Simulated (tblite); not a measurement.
A geometry optimisation, step by step.

Species: C₆H₁₀FGeN.
Bonds: C1–C2 (triple), C2–C3, C3–N4, N4–Ge5, Ge5–C6, C6–C7 (double), C6–C8, C8–F9. Hydrogens: H10 on C1; H11, H12 on C3; H13 on N4; H14, H15 on Ge5; H16, H17 on C7; H18, H19 on C8.

Computed with GFN2-xTB (tblite), gas phase: L-BFGS steps from a force-field or distance-geometry start until the largest atomic force falls under 0.01 eV/Å. 8 of its 225 geometries are shown.

Step 0: E = -745.3913 eV, largest atomic force 2.295 eV/Å
```
atom  x, y, z in Å  |  force x, y, z in eV/Å
C1      4.392   -0.750   -1.059   -1.817   1.187   0.745
C2      3.441   -0.110   -0.652    1.690  -0.938  -0.541
C3      2.315    0.652   -0.133    0.274   0.085  -0.622
N4      1.106   -0.172   -0.150   -0.739   0.518   0.146
Ge5    -0.310    0.791    0.609    0.405   0.313   0.005
C6     -1.918   -0.276    0.542   -0.027  -0.632   0.495
C7     -1.947   -1.442    1.186   -0.190   0.153  -0.019
C8     -3.104    0.220   -0.211   -0.363   0.056   0.043
F9     -3.396   -0.660   -1.248   -0.102   0.507   0.319
H10     5.203   -1.304   -1.419    0.072  -0.060  -0.054
H11     2.159    1.550   -0.782    0.376  -0.176   0.395
H12     2.538    0.978    0.902   -0.172  -0.140  -0.380
H13     0.838   -0.367   -1.126    0.340  -0.132   0.515
H14    -0.511    2.100   -0.207    0.021  -0.185   0.316
H15     0.017    1.151    2.077    0.073  -0.108  -0.525
H16    -2.844   -2.061    1.186    0.337   0.067   0.022
H17    -1.081   -1.796    1.744   -0.312   0.068  -0.266
H18    -3.987    0.280    0.464    0.233  -0.150  -0.492
H19    -2.917    1.225   -0.636   -0.101  -0.431  -0.101
```

Step 32: E = -745.6396 eV, largest atomic force 0.077 eV/Å
```
atom  x, y, z in Å  |  force x, y, z in eV/Å
C1      4.320   -0.833   -1.064    0.031  -0.043  -0.006
C2      3.453   -0.136   -0.625   -0.060   0.041  -0.013
C3      2.384    0.736   -0.175   -0.014   0.011   0.022
N4      1.099    0.045   -0.120   -0.021  -0.046   0.025
Ge5    -0.337    0.863    0.635    0.017   0.045  -0.005
C6     -1.923   -0.291    0.549   -0.023  -0.019   0.001
C7     -1.958   -1.470    1.153    0.007  -0.003   0.021
C8     -3.123    0.190   -0.218   -0.008  -0.014   0.010
F9     -3.449   -0.694   -1.225    0.024   0.027   0.007
H10     5.098   -1.440   -1.425   -0.031  -0.007   0.025
H11     2.367    1.616   -0.839   -0.024   0.002  -0.033
H12     2.604    1.091    0.837    0.022   0.008   0.035
H13     0.921   -0.467   -0.972    0.019  -0.018  -0.072
H14    -0.688    2.196   -0.018    0.009   0.037   0.039
H15     0.111    1.137    2.049   -0.023   0.016  -0.023
H16    -2.833   -2.103    1.122    0.053  -0.018  -0.015
H17    -1.102   -1.844    1.692   -0.011  -0.006  -0.014
H18    -4.007    0.252    0.429    0.003   0.036  -0.007
H19    -2.946    1.161   -0.697    0.026  -0.049   0.006
```

Step 64: E = -745.6763 eV, largest atomic force 0.133 eV/Å
```
atom  x, y, z in Å  |  force x, y, z in eV/Å
C1      3.991   -1.071   -0.919    0.081  -0.054  -0.026
C2      3.293   -0.158   -0.588   -0.103   0.075   0.038
C3      2.327    0.870   -0.246   -0.053   0.000  -0.028
N4      1.002    0.276   -0.118   -0.001  -0.035  -0.035
Ge5    -0.375    0.993    0.806    0.057  -0.053   0.011
C6     -1.822   -0.305    0.548    0.019  -0.003   0.024
C7     -1.715   -1.547    0.993   -0.010  -0.006   0.003
C8     -3.002    0.141   -0.259    0.028   0.016   0.015
F9     -3.498   -0.870   -1.047   -0.056   0.021   0.033
H10     4.642   -1.843   -1.197    0.044  -0.030   0.002
H11     2.358    1.650   -1.021    0.037   0.048  -0.006
H12     2.589    1.330    0.713   -0.002  -0.026   0.001
H13     0.755   -0.237   -0.955    0.026   0.034   0.033
H14    -0.820    2.373    0.341   -0.020   0.047  -0.017
H15     0.136    1.130    2.214   -0.013   0.001   0.024
H16    -2.468   -2.294    0.790   -0.005  -0.021   0.012
H17    -0.858   -1.859    1.567    0.005  -0.003  -0.012
H18    -3.819    0.468    0.397   -0.012  -0.001  -0.037
H19    -2.728    0.963   -0.931   -0.023  -0.007  -0.036
```

Step 96: E = -745.7197 eV, largest atomic force 0.076 eV/Å
```
atom  x, y, z in Å  |  force x, y, z in eV/Å
C1      4.116   -0.996   -0.840    0.056  -0.017  -0.030
C2      3.345   -0.125   -0.559   -0.042   0.058   0.026
C3      2.346    0.877   -0.237   -0.017  -0.006  -0.003
N4      1.013    0.291   -0.257    0.017  -0.023   0.014
Ge5    -0.372    0.912    0.722   -0.020   0.024   0.002
C6     -1.845   -0.361    0.485   -0.006   0.047  -0.012
C7     -1.755   -1.600    0.939    0.018   0.030  -0.051
C8     -3.054    0.160   -0.224   -0.036  -0.024  -0.006
F9     -3.985   -0.817   -0.473   -0.022   0.003   0.026
H10     4.824   -1.731   -1.083   -0.003  -0.019   0.002
H11     2.447    1.721   -0.939    0.010  -0.025   0.004
H12     2.530    1.256    0.775   -0.011   0.002  -0.009
H13     0.811   -0.134   -1.152   -0.004   0.026   0.027
H14    -0.824    2.326    0.361   -0.008  -0.005  -0.012
H15     0.143    0.962    2.136    0.028   0.003  -0.013
H16    -2.547   -2.320    0.809    0.003  -0.029   0.017
H17    -0.861   -1.926    1.445   -0.019  -0.050   0.019
H18    -3.553    0.928    0.381    0.020  -0.014  -0.027
H19    -2.788    0.587   -1.200    0.037   0.019   0.027
```

Step 128: E = -745.7238 eV, largest atomic force 0.015 eV/Å
```
atom  x, y, z in Å  |  force x, y, z in eV/Å
C1      4.160   -0.962   -0.841   -0.003   0.008   0.007
C2      3.362   -0.119   -0.547    0.012  -0.005   0.001
C3      2.345    0.865   -0.224   -0.001   0.001   0.001
N4      1.019    0.263   -0.251    0.004  -0.002   0.005
Ge5    -0.375    0.902    0.705   -0.005   0.001   0.013
C6     -1.850   -0.373    0.484    0.003   0.001   0.005
C7     -1.771   -1.622    0.915   -0.002   0.003   0.003
C8     -3.060    0.171   -0.204    0.008   0.000  -0.002
F9     -4.055   -0.759   -0.356   -0.014  -0.004  -0.002
H10     4.880   -1.685   -1.081   -0.005   0.000  -0.005
H11     2.441    1.712   -0.923   -0.003  -0.004  -0.005
H12     2.518    1.244    0.789    0.000  -0.003  -0.005
H13     0.819   -0.146   -1.154    0.010  -0.002   0.005
H14    -0.843    2.301    0.304    0.006  -0.010   0.002
H15     0.150    0.992    2.113    0.000   0.006  -0.010
H16    -2.580   -2.325    0.789    0.010  -0.005  -0.001
H17    -0.883   -1.980    1.410    0.000   0.002  -0.008
H18    -3.485    1.002    0.371   -0.011   0.006   0.000
H19    -2.803    0.527   -1.210   -0.009   0.007  -0.004
```

Step 160: E = -745.7261 eV, largest atomic force 0.016 eV/Å
```
atom  x, y, z in Å  |  force x, y, z in eV/Å
C1      4.217   -0.917   -0.860   -0.001  -0.002   0.000
C2      3.394   -0.108   -0.542   -0.002  -0.003   0.003
C3      2.345    0.834   -0.201    0.003   0.003   0.000
N4      1.048    0.171   -0.160    0.003   0.005   0.000
Ge5    -0.379    0.899    0.683    0.010  -0.002  -0.007
C6     -1.865   -0.364    0.471   -0.008   0.002   0.000
C7     -1.777   -1.624    0.863    0.001  -0.003  -0.002
C8     -3.092    0.201   -0.167   -0.009   0.013   0.000
F9     -4.096   -0.722   -0.310    0.006   0.006   0.000
H10     4.957   -1.611   -1.125    0.003  -0.001   0.004
H11     2.374    1.665   -0.924    0.001  -0.003  -0.002
H12     2.537    1.249    0.795    0.001  -0.001   0.000
H13     0.864   -0.317   -1.027    0.002   0.001  -0.003
H14    -0.793    2.273    0.160   -0.007   0.004  -0.001
H15     0.084    1.096    2.103   -0.007  -0.004  -0.004
H16    -2.591   -2.321    0.740    0.006  -0.009   0.002
H17    -0.875   -1.999    1.319    0.004  -0.002  -0.001
H18    -3.497    1.021    0.440   -0.007   0.001   0.006
H19    -2.866    0.583   -1.171    0.001  -0.006   0.006
```

Step 192: E = -745.7357 eV, largest atomic force 0.058 eV/Å
```
atom  x, y, z in Å  |  force x, y, z in eV/Å
C1      4.307   -0.955   -0.600    0.009   0.005   0.016
C2      3.459   -0.140   -0.378   -0.014  -0.032  -0.006
C3      2.376    0.805   -0.178    0.018   0.008  -0.016
N4      1.089    0.121   -0.130    0.020   0.005   0.017
Ge5    -0.410    0.945    0.459   -0.036   0.039  -0.023
C6     -1.872   -0.351    0.341    0.000   0.027  -0.014
C7     -1.674   -1.656    0.423    0.000  -0.030  -0.001
C8     -3.230    0.249    0.169    0.016   0.004   0.032
F9     -4.240   -0.657    0.361   -0.028  -0.009  -0.017
H10     5.077   -1.647   -0.770   -0.009   0.001   0.008
H11     2.427    1.555   -0.983   -0.008   0.026  -0.004
H12     2.514    1.326    0.776   -0.005  -0.007   0.003
H13     0.971   -0.477   -0.937    0.013  -0.018  -0.041
H14    -0.795    2.218   -0.290    0.005   0.000  -0.019
H15    -0.102    1.384    1.863    0.027   0.006   0.038
H16    -2.489   -2.362    0.389    0.009  -0.020  -0.012
H17    -0.679   -2.056    0.533   -0.006  -0.010   0.024
H18    -3.388    1.063    0.886   -0.009  -0.001   0.033
H19    -3.348    0.646   -0.847   -0.002   0.008  -0.021
```

Step 224: E = -745.7471 eV, largest atomic force 0.008 eV/Å
```
atom  x, y, z in Å  |  force x, y, z in eV/Å
C1      4.225   -1.071   -0.398   -0.001   0.004  -0.001
C2      3.417   -0.193   -0.297    0.003   0.001   0.000
C3      2.385    0.825   -0.218    0.003  -0.002  -0.003
N4      1.064    0.215   -0.281   -0.001  -0.001   0.001
Ge5    -0.431    1.013    0.347    0.000   0.001  -0.006
C6     -1.849   -0.340    0.309    0.001   0.008   0.002
C7     -1.591   -1.637    0.280   -0.002  -0.007  -0.001
C8     -3.239    0.208    0.337   -0.004   0.001   0.006
F9     -4.201   -0.769    0.345   -0.001  -0.001  -0.003
H10     4.954   -1.823   -0.471   -0.003   0.004   0.005
H11     2.554    1.557   -1.024    0.001   0.001  -0.004
H12     2.466    1.351    0.739    0.001  -0.001  -0.001
H13     0.961   -0.338   -1.121   -0.002   0.000   0.000
H14    -0.889    2.256   -0.412    0.002  -0.004   0.003
H15    -0.066    1.485    1.730    0.001  -0.003   0.003
H16    -2.374   -2.379    0.275   -0.001  -0.004  -0.004
H17    -0.575   -1.996    0.263    0.000  -0.001   0.003
H18    -3.396    0.816    1.236    0.003   0.002   0.004
H19    -3.426    0.830   -0.548   -0.001   0.003  -0.005
```

**Question.** Summarise the path.

**Answer.** The energy falls by 34.33 kJ/mol from step 0 to step 224; nine tenths of that is first reached at step 92. It rises by more than 0.2 meV at steps 1 and 182. The largest force goes from 2.295 to 0.008 eV/Å. Among the bonds N4–Ge5 changes most, from 1.873 to 1.807 Å; the atoms move by 0.826 Å rms after alignment.

**Question.** Follow the three bonds and two angles with the largest change from start to end.

**Answer.** 
| step | E above end (kJ/mol) | largest force (eV/Å) | N4–Ge5 (Å) | Ge5–H15 (Å) | Ge5–C6 (Å) | C3–N4–Ge5 (°) | Ge5–N4–H13 (°) |
| --- | --- | --- | --- | --- | --- | --- | --- |
| 0 | 34.33 | 2.295 | 1.873 | 1.547 | 1.931 | 109.3 | 106.5 |
| 10 | 13.24 | 0.155 | 1.819 | 1.504 | 1.963 | 115.6 | 115.0 |
| 19 | 11.43 | 0.093 | 1.821 | 1.507 | 1.964 | 116.6 | 117.7 |
| 29 | 10.67 | 0.097 | 1.821 | 1.507 | 1.962 | 118.3 | 115.9 |
| 39 | 9.69 | 0.067 | 1.822 | 1.508 | 1.967 | 120.9 | 115.7 |
| 49 | 8.10 | 0.164 | 1.813 | 1.506 | 1.958 | 122.6 | 115.9 |
| 58 | 7.31 | 0.142 | 1.806 | 1.506 | 1.961 | 124.1 | 116.7 |
| 68 | 6.49 | 0.070 | 1.807 | 1.506 | 1.962 | 124.6 | 116.4 |
| 78 | 5.54 | 0.086 | 1.806 | 1.502 | 1.961 | 125.0 | 116.0 |
| 88 | 4.14 | 0.128 | 1.810 | 1.505 | 1.964 | 125.2 | 115.5 |
| 97 | 2.56 | 0.048 | 1.806 | 1.506 | 1.961 | 123.4 | 118.5 |
| 107 | 2.39 | 0.051 | 1.808 | 1.506 | 1.962 | 123.0 | 117.8 |
| 117 | 2.30 | 0.022 | 1.808 | 1.506 | 1.963 | 123.2 | 117.7 |
| 127 | 2.26 | 0.015 | 1.808 | 1.506 | 1.962 | 123.1 | 117.6 |
| 136 | 2.16 | 0.026 | 1.810 | 1.505 | 1.962 | 122.9 | 117.0 |
| 146 | 2.07 | 0.021 | 1.810 | 1.506 | 1.962 | 122.6 | 116.8 |
| 156 | 2.04 | 0.012 | 1.810 | 1.506 | 1.962 | 122.2 | 116.8 |
| 166 | 2.00 | 0.023 | 1.810 | 1.506 | 1.963 | 122.1 | 116.7 |
| 175 | 1.87 | 0.035 | 1.810 | 1.506 | 1.962 | 122.2 | 116.6 |
| 185 | 1.60 | 0.047 | 1.811 | 1.507 | 1.961 | 122.4 | 116.0 |
| 195 | 0.83 | 0.052 | 1.809 | 1.505 | 1.958 | 122.0 | 115.6 |
| 205 | 0.19 | 0.048 | 1.806 | 1.507 | 1.960 | 123.2 | 116.7 |
| 214 | 0.03 | 0.026 | 1.807 | 1.506 | 1.960 | 123.5 | 116.4 |
| 224 | 0.00 | 0.008 | 1.807 | 1.506 | 1.960 | 123.4 | 116.5 |

The cost below is that of the whole relaxation. The run took 6.2 s of wall time on one thread of an Intel Xeon at 2.50 GHz, shared host with 64 logical CPUs at a one-minute load of 64.
